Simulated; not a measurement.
```yaml
crystal:
  periodic: [false, false, false]
  atoms:
    - {symbol: C, position_ang: [1.247850, 1.149640, -1.573441]}
    - {symbol: O, position_ang: [0.510743, 1.260803, -0.356813]}
    - {symbol: Al, position_ang: [-0.268356, -0.250992, 0.685277]}
    - {symbol: C, position_ang: [0.421285, -1.838662, -0.243641]}
    - {symbol: C, position_ang: [-2.202244, 0.062106, 0.789583]}
    - {symbol: O, position_ang: [0.719798, 0.363512, 1.996078]}
    - {symbol: H, position_ang: [1.591277, 2.136899, -1.884925]}
    - {symbol: H, position_ang: [2.094245, 0.470383, -1.459245]}
    - {symbol: H, position_ang: [0.567348, 0.751412, -2.322811]}
    - {symbol: H, position_ang: [1.066605, 1.570804, 0.379371]}
    - {symbol: H, position_ang: [0.062984, -1.919400, -1.276098]}
    - {symbol: H, position_ang: [0.091294, -2.751106, 0.265351]}
    - {symbol: H, position_ang: [1.515343, -1.875929, -0.269127]}
    - {symbol: H, position_ang: [-2.689889, -0.073468, -0.181810]}
    - {symbol: H, position_ang: [-2.687170, -0.638058, 1.478982]}
    - {symbol: H, position_ang: [-2.443703, 1.071927, 1.136276]}
    - {symbol: H, position_ang: [0.383589, 0.509830, 2.877194]}
basis:
  gaussian: {orbitals: def2-SVPD, fitting: {mean_field: def2-universal-jkfit}, nuclear_model: gaussian}
hamiltonian: {xc: {name: wB97X-D}, dispersion: d4}
scf: {lower_state_search: full}
```

```sh
$ dft run in.yaml --threads 4 --pin off --events-out ev --progress --plain --max-ram 11315MiB
```

Shortened log:

```
Error: YAML parse error: error: line 23 column 19: hamiltonian.xc: no functional is named "wB97X-D"; the names, which are not case-sensitive, are SVWN5, SPW92, PBE, PBE0, PBEsol, revPBE, revPBE0, RPBE, rPW86-PBE, HSE06, wPBEh, LC-wPBE, HISS, HF, BLYP, B3LYP, B3LYP5, BHLYP, CAM-B3LYP, r2SCAN, r2SCANh, r2SCAN0, r2SCAN50, B97, wB97, wB97X, wB97X-V, B97M-V, wB97M-V, B2PLYP, B2GP-PLYP, PBE0-DH, PBE-QIDH
21 | basis:
22 |   gaussian: {orbitals: def2-SVPD, fitting: {mean_field: def2-universal-jkfit}, nucl…
23 | hamiltonian: {xc: {name: wB97X-D}, dispersion: d4}
24 | scf: {lower_state_search: full}
```

Question: Something in this input is off. What?

Answer: The method's name isn't one that the program takes here. The input was rejected before any iteration.

HSE06 is defined as in plane-wave codes.
